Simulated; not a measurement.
`[SiH3]N[CH2][GeH3]` + `NBCF` → `N[B]([GeH3])CF` + `CN[SiH3]`  (formal exchange of groups at a Ge–C bond)

Calculated with an electronic-structure code (gas phase, PBE0-D4/def2-TZVP geometries, no zero-point term in ΔE). CBS: MP2 limit from def2 TZ/QZ plus the TZ coupled-cluster correction, frozen cores. DFT in def2-TZVPP. B3LYP here is the variant with VWN-RPA as its local correlation; programs differ in this. For Ge outer-core shells are correlated without core-valence functions, which leaves a few kJ/mol of doubt a bond. Scalar relativity is left out up to krypton. Each species was taken in one conformer, which may not be the lowest.

| level | ΔE (kJ/mol) |
| --- | --- |
| B3LYP-D4 | -5.3 |
| HF/def2-TZVPP | -2.2 |

Problem. What does CCSD(T)/CBS give? (Estimate.)

Solution. Computed: -5.4 kJ/mol. The listed levels differ from it by 0.1, 3.2 kJ/mol.

Largest T1 diagnostic among the species: 0.012.

CCSD(T)/CBS has its own doubt, a few kJ/mol and more with outer-core shells, so smaller differences from it don't rank the levels.

Wall times of runs on species here (9 to 13 atoms): PBE0-D4/def2-TZVPP single point (4 runs), 2.8 to 5.5 s each; CCSD(T)/def2-TZVPP single point (4 runs), 53 s to 7.4 min each. They ran on 2 to 4 threads of Arm Neoverse V1 (where recorded). Some hosts were shared, and the program was a development build.
